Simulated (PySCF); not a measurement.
C3H4O3S (charge +1 and doublet state).
Geometry (GFN2-xTB, Å), atoms numbered from 1 in this order:
```xyz
11
C3H4O3S angstrom
O      2.0484    0.2178    1.4881
S      1.3469   -0.4089    0.4448
O      0.7725   -1.7187    0.5273
O      1.9968   -0.1680   -0.9415
C     -0.3162    0.2131    0.2329
C     -1.5284    0.3396    0.7766
C     -1.4737    0.2699   -0.6974
H      2.8059    0.3560   -0.9569
H     -2.1687    0.3728    1.6320
H     -1.5092    1.1229   -1.3799
H     -1.9688   -0.5939   -1.1518
```

The hyperfine couplings belong to this conformer and change with its torsions.

As a line formula: `O=S(=O)(O)[C+]1[CH]C1` [radical] (charge +1).

Method: UKS B3LYP, pcH-1 on C H O S, non-relativistic, mean-field spin-orbit, GIAO in PySCF 2.14.0. One conformer (not necessarily the lowest) at the GFN2-xTB geometry, without solvent, vibrations or thermal averaging. Couplings are sensitive to structure, and on GFN2-xTB geometries they can be far from those on DFT ones, by a factor of two or more for some ions and for spin on atoms past the first row. The SCF solution wasn't tested for stability.

Mulliken spin populations: O1 -0.002, S2 -0.016, O3 +0.215, O4 +0.001, C5 +0.223, C6 +0.419, C7 -0.013, H8 0.000, H9 -0.013, H10 +0.092, H11 +0.094.

**Question.** What dipolar couplings does the calculation give for H8, H10, H11?

**Answer.** 
```tsv
atom	position	distance from C6 (Å)	T1 (MHz)	T2	T3
H8	4 bonds from C6	4.67	-1.20	-0.80	2.00
H10	2 bonds from C6	2.29	-8.54	-7.03	15.57
H11	2 bonds from C6	2.19	-8.42	-6.37	14.79
```

**Question.** Estimate them with point dipoles: put each population ρk at its nucleus, leave out the nucleus itself and the atom bound to it, and sum T = Σ [ρk/(2S)]·C·(3 n nᵀ − 1)/r³ with C = μ0 gₑ μB g_N μN/(4π h) = 79.06 MHz Å³.

**Answer.** 
```
atom  T1 (MHz)     T2    T3  T3, computed  difference in T3 (%)
  H8     -1.27  -0.81  2.08          2.00                    +4
 H10     -4.65  -2.91  7.56         15.57                   -51
 H11     -4.72  -2.83  7.55         14.79                   -49
```

In T3 the estimate is closest for H8 (+4 %, 4.67 Å from C6) and worst for H10 (-51 %, 2.29 Å).

On one thread, Arm Neoverse V2 (aarch64), no GPU, on a shared host, this took 43 s of wall time (grids of density and orbitals included) and 0.87 GiB of memory at its peak.
